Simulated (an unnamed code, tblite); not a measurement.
Two members of one family (Octafluoroporphyrin complexes), computed with the unnamed code in the gas phase. HOMO and LUMO are taken over both spins. Binding counts from free atoms in the multiplicity of their measured ground term, without zero-point energy. Names give formal oxidation states. The structures are stationary points that may keep the symmetry of their start. Remarks come from the PBE and PBE0 runs and from stability tests at other levels; not every state was tested.

First: Co octafluoroporphyrin (doublet, charge 0, PBE-D4/def2-SVP geometry).

Cartesian coordinates in Å:
```
F -3.511 -0.141 -4.162
C -2.337 0.023 -3.555
C -1.124 0.362 -4.089
F -0.797 0.617 -5.353
C -0.186 0.402 -2.990
C 1.153 0.717 -3.155
C 2.043 0.756 -2.094
N 1.749 0.498 -0.767
C 2.947 0.663 -0.095
C 3.153 0.505 1.268
C 2.133 0.151 2.136
N 0.813 -0.089 1.795
C 0.187 -0.406 2.989
C -1.151 -0.725 3.154
C -2.043 -0.760 2.093
N -1.749 -0.495 0.767
C -2.948 -0.656 0.096
C -3.156 -0.494 -1.266
C -2.135 -0.143 -2.134
N -0.813 0.092 -1.795
C -4.004 -1.025 1.011
F -5.263 -1.246 0.641
C -3.440 -1.091 2.255
F -4.002 -1.391 3.423
C 1.125 -0.366 4.088
F 0.800 -0.629 5.351
C 2.336 -0.018 3.556
F 3.509 0.148 4.163
C 4.004 1.028 -1.010
F 5.263 1.250 -0.640
C 3.441 1.086 -2.255
F 4.004 1.380 -3.425
H 1.523 0.944 -4.164
H 4.161 0.667 1.672
H -1.519 -0.959 4.162
H -4.164 -0.654 -1.670
Co 0.000 0.001 0.001
```

```json
{"level": "PBE-D4/def2-SVP", "HOMO (eV)": "-5.05", "LUMO (eV)": "-4.29", "gap (eV)": "0.76", "binding per atom (eV)": "5.97"}
{"level": "r2SCAN-D4/def2-SVP", "HOMO (eV)": "-5.51", "LUMO (eV)": "-3.48", "gap (eV)": "2.03", "binding per atom (eV)": "5.65"}
{"level": "r2SCAN-D4/def2-mTZVP", "HOMO (eV)": "-5.68", "LUMO (eV)": "-3.66", "gap (eV)": "2.02", "binding per atom (eV)": "5.48"}
{"level": "B3LYP-D4/6-31G", "HOMO (eV)": "-6.25", "LUMO (eV)": "-3.05", "gap (eV)": "3.20", "binding per atom (eV)": "5.23"}
{"level": "PBE0-D4/def2-SVP", "HOMO (eV)": "-6.40", "LUMO (eV)": "-3.05", "gap (eV)": "3.35", "binding per atom (eV)": "5.71"}
```

Metal–donor distances: 4 × N 1.97 Å. The relaxed quartet lies at -0.38 eV (BHLYP-D4/def2-SVP) to 0.66 eV (PBE-D4/def2-SVP) from the doublet, so the order hangs on the level.

Second: CrCl octafluoroporphyrin (quartet, charge 0, PBE-D4/def2-SVP geometry).

Cartesian coordinates in Å:
```
F 1.188 -2.267 4.846
C 1.295 -2.039 3.542
C 2.147 -2.616 2.630
F 3.075 -3.546 2.829
C 1.862 -2.013 1.348
C 2.520 -2.350 0.168
C 2.252 -1.766 -1.070
N 1.314 -0.787 -1.324
C 1.376 -0.523 -2.678
C 0.589 0.390 -3.377
C -0.392 1.185 -2.790
N -0.741 1.198 -1.453
C -1.765 2.116 -1.323
C -2.434 2.440 -0.144
C -2.154 1.871 1.096
N -1.193 0.912 1.356
C -1.277 0.627 2.705
C -0.503 -0.298 3.400
C 0.490 -1.082 2.815
N 0.861 -1.071 1.485
C -2.303 1.443 3.315
F -2.611 1.410 4.608
C -2.847 2.213 2.316
F -3.817 3.119 2.395
C -2.055 2.712 -2.607
F -2.981 3.646 -2.803
C -1.203 2.135 -3.516
F -1.093 2.366 -4.821
C 2.397 -1.344 -3.289
F 2.708 -1.306 -4.582
C 2.941 -2.115 -2.292
F 3.913 -3.018 -2.370
H 3.299 -3.122 0.215
H 0.754 0.490 -4.458
H -3.233 3.193 -0.196
H -0.686 -0.418 4.476
Cr -0.104 -0.109 -0.028
Cl -1.588 -1.672 -0.425
```

**Question.** Estimate the same table for the second.

**Answer.** 
| level | HOMO (eV) | LUMO (eV) | gap (eV) | binding per atom (eV) |
| --- | --- | --- | --- | --- |
| PBE-D4/def2-SVP | -5.22 | -3.76 | 1.45 | 5.89 |
| r2SCAN-D4/def2-SVP | -5.89 | -3.88 | 2.01 | 5.57 |
| r2SCAN-D4/def2-mTZVP | -5.96 | -3.96 | 2.00 | 5.41 |
| B3LYP-D4/6-31G | -6.51 | -3.52 | 3.00 | 5.22 |
| PBE0-D4/def2-SVP | -6.60 | -3.44 | 3.16 | 5.63 |

Metal–donor distances: 4 × N 2.04 Å, 1 × Cl 2.19 Å. Remarks: spin-contaminated (⟨S²⟩ up to 1.74) (doublet).

Timing, on AMD EPYC 7R13: PBE-D4/def2-SVP single point in the unnamed code (5 runs, 37 to 38 atoms), 6.5 to 18 s each on one NVIDIA H100 GPU, with 2 threads; B3LYP-D4/6-31G single point in the unnamed code (3 runs, 37 to 38 atoms), 9 to 26 s each on one NVIDIA H100 GPU, with 2 threads; r2SCAN-D4/def2-SVP single point in the unnamed code (5 runs, 37 to 38 atoms), 9 to 20 s each on one NVIDIA H100 GPU, with 2 threads; r2SCAN-D4/def2-mTZVP single point in the unnamed code (2 runs, 37 to 38 atoms), 10 to 23 s each on one NVIDIA H100 GPU, with 2 threads; PBE-D4/def2-SVP relaxation in the unnamed code (2 runs, 37 to 38 atoms), 25 to 38 s each on one NVIDIA H100 GPU, with 2 threads; BHLYP-D4/def2-SVP single point in the unnamed code (2 runs, 37 atoms), 23 to 91 s each on one NVIDIA H100 GPU, with 2 threads. This isn't a like-for-like benchmark. The hosts and some GPUs were shared, and the unnamed code was a development build.
